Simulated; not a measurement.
Values are calculated unless marked as measured or tabulated.
Species: Pu3+. Configuration: [Rn] 5f5 (the NIST ground configuration). Level of theory: scalar-relativistic Kohn-Sham, OLYP, spin-polarised, spherical densities, finite nucleus; open shells are filled with parallel spins first (spin-orbit coupling, left out, can overturn this in heavy ions); Fermi nuclear charge, rms radius 5.8948 fm (a radial shooting solver on a logarithmic mesh with Libxc functionals).

Normalised radial functions P(r) = r R(r), r in bohr:

```
   r/bohr * 6p down (the largest magnitude, 0.864, reaches the edge; | marks zero)
 0.002876                             *
 0.004538                             |*
 0.007218                             | *
  0.01139                             |  *
  0.01797                             |   *
  0.02835                             |    *
  0.04509                             |  *
  0.07113                          *  |
   0.1122                      *      |
   0.1785                             |  *
   0.2816                             |         *
   0.4443                     *       |
    0.701                  *          |
    1.115                             |                  *
    1.759                             |                          *
    2.775                             |          *
    4.414                             |*
    6.964                             *
```

6p down: eigenvalue -46.414 eV, 4 radial nodes at r = 0.0578, 0.164, 0.377, 0.848 bohr, <r> = 1.72 bohr, 90 % of the charge inside 2.47 bohr.

Time and hardware: the calculation behind this took 0.39 s of wall time on one thread (processor not recorded).
